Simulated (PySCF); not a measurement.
Precursor series Zn F-H. Gas-phase values, no solvent.

The dipole moment from two functionals at the same geometries (BP86-D3(BJ)/def2-SVP), both in PySCF: PBE-D3(BJ)/def2-TZVP and TPSSh-D3(BJ)/def2-TZVP. 

| species | PBE-D3(BJ)/def2-TZVP (D) |
|---|---|
| 0 of 2 F replaced by H ([Zn(F)2]) | 0.00 |
| 1 of 2 F replaced by H ([Zn(F)(H)]) | 2.05 |
| 2 of 2 F replaced by H ([Zn(H)2]) | 0.00 |

### Question
[Zn(F)2] and [Zn(H)2] are linear and symmetric, so their dipole moments vanish with any functional. What does TPSSh-D3(BJ)/def2-TZVP give for [Zn(F)(H)]?

### Answer

- 1 of 2 F replaced by H ([Zn(F)(H)]): 2.05 D

The two functionals agree to within 0.01 D for this molecule.
